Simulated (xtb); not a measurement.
xtb input (GFN2-xTB):

```bash
xtb mol.xyz --gfn 2 --sp --chrg 0 --uhf 2
```
mol.xyz:
```
2

Ga    -0.00000000    -0.00000000    -0.05077840
H      0.00000000     0.00000000     1.57413054
```

End of the output:

```
         :::::::::::::::::::::::::::::::::::::::::::::::::::::
         ::                     SUMMARY                     ::
         :::::::::::::::::::::::::::::::::::::::::::::::::::::
         :: total energy              -1.501321054680 Eh    ::
         :: gradient norm              0.010001152145 Eh/a0 ::
         :: HOMO-LUMO gap              0.000000000000 eV    ::
         ::.................................................::
         :: SCC energy                -1.503640256002 Eh    ::
         :: -> isotropic ES            0.000157947895 Eh    ::
         :: -> anisotropic ES         -0.000029251588 Eh    ::
         :: -> anisotropic XC          0.000593584085 Eh    ::
         :: -> dispersion             -0.000208193600 Eh    ::
         :: repulsion energy           0.002319201322 Eh    ::
         :: add. restraining           0.000000000000 Eh    ::
         :: total charge              -0.000000000000 e     ::
         :::::::::::::::::::::::::::::::::::::::::::::::::::::

           -------------------------------------------------
          |                Property Printout                |
           -------------------------------------------------

    * Orbital Energies and Occupations

         #    Occupation            Energy/Eh            Energy/eV
      -------------------------------------------------------------
         1        2.0000           -0.5237817             -14.2528
         2        1.0000           -0.3926385             -10.6842
         3        0.5000           -0.2075538              -5.6478 (HOMO)
         4        0.5000           -0.2075538              -5.6478 (LUMO)
         5                         -0.1276694              -3.4741
         6                         -0.0517308              -1.4077
         7                         -0.0517308              -1.4077
         8                         -0.0493138              -1.3419
         9                         -0.0493138              -1.3419
        10                          0.7469714              20.3261
      -------------------------------------------------------------
                  HL-Gap            0.0000000 Eh            0.0000 eV
             Fermi-level           -0.3328819 Eh           -9.0582 eV

     #   Z          covCN         q      C6AA      α(0)
     1  31 Ga       0.877    -0.060   333.783    46.725
     2   1 H        0.877     0.060     2.214     2.330

 Mol. C6AA /au·bohr⁶  :        385.216360
Note: The following floating-point exceptions are signalling: IEEE_DENORMAL
normal termination of xtb
 Mol. C8AA /au·bohr⁸  :      39364.484173
 Mol. α(0) /au        :         49.054480

Wiberg/Mayer (AO) data.
largest (>0.10) Wiberg bond orders for each atom

 ---------------------------------------------------------------------------
     #   Z sym  total        # sym  WBO       # sym  WBO       # sym  WBO
 ---------------------------------------------------------------------------
     1  31 Ga   0.782 --     2 H    0.782
     2   1 H    0.782 --     1 Ga   0.782
 ---------------------------------------------------------------------------

Topologies differ in total number of bonds
Writing topology from bond orders to xtbtopo.mol

molecular dipole:
                 x           y           z       tot (Debye)
 q only:        0.000       0.000       0.183
   full:       -0.000      -0.000      -0.024       0.061
molecular quadrupole (traceless):
                xx          xy          yy          xz          yz          zz
 q only:       -0.263       0.000      -0.263       0.000       0.000       0.527
  q+dip:       -0.535       0.000      -0.535       0.000       0.000       1.070
   full:       -0.417       0.000      -0.417       0.000       0.000       0.835

           -------------------------------------------------
          | TOTAL ENERGY               -1.501321054680 Eh   |
          | GRADIENT NORM               0.010001152145 Eh/α |
          | HOMO-LUMO GAP               0.000000000000 eV   |
           -------------------------------------------------

------------------------------------------------------------------------
------------------------------------------------------------------------
 total:
 SCF:
```
